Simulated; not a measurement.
Results of a calculation; reference values are marked as such.
Neutral protactinium, configuration [Rn] 5f2 6d1 7s2 (the NIST ground configuration).

Level of theory: scalar-relativistic Kohn-Sham, r2SCAN, spin-unpolarised, spherical densities, finite nucleus; meta-GGA in the generalised Kohn-Sham scheme; Fermi nuclear charge, rms radius 5.6995 fm; hard spherical wall at 4 bohr (a radial shooting solver on a logarithmic mesh with Libxc functionals).

Energy parts (hartree):
| part | energy |
|---|---|
| total | -27192.4405 |
| kinetic | 31807.9831 |
| electron-nucleus | -68720.5556 |
| Hartree | 10183.7120 |
| exchange-correlation | -463.5800 |

Orbitals (lengths in bohr, moments of r in powers of bohr; r(90%) holds 90 % of the orbital's charge):
orbital  occ.  eigenvalue (hartree)   <1/r>  r(90%)
1s          2             -4152.848   120.2  0.0257
2s          2             -774.2130   28.35  0.0910
2p          6             -645.7900   23.82  0.0885
3s          2             -194.9192   10.47   0.221
3p          6             -159.0315   9.190   0.231
3d         10             -127.2076   8.528   0.217
4s          2             -49.27311   4.558   0.466
4p          6             -37.50116   4.027   0.506
4d         10             -25.38212   3.634   0.539
4f         14             -12.49128   3.285   0.562
5s          2             -10.54426   2.033   0.966
5p          6              -6.94464   1.759    1.10
5d         10              -3.06323   1.452    1.33
5f          2               0.31607  0.8627    2.46
6s          2              -1.33952  0.8533    2.20
6p          6              -0.49978  0.6841    2.66
6d          1               0.35385  0.5362    3.11
6f          0               1.33932  0.6114    3.34
7s          2               0.52701  0.5313    3.33
7p          0               1.04192  0.5616    3.40
7d          0               1.91839  0.6104    3.45

The highest occupied level is 7s at 14.341 eV. The pressure on the wall is 257 GPa. The density falls to 0.001 e/bohr^3 at r = 3.77 bohr. Summed over all electrons, <r^2> = 72.99 bohr^2, which gives a Langevin (diamagnetic) susceptibility term of -57.8 x 10^-6 cm^3/mol. The electron density at the nucleus is 6.296e+06 e/bohr^3 (large components only).

Timing: the run behind this needed 0.15 s (wall time) on one thread (processor not recorded).
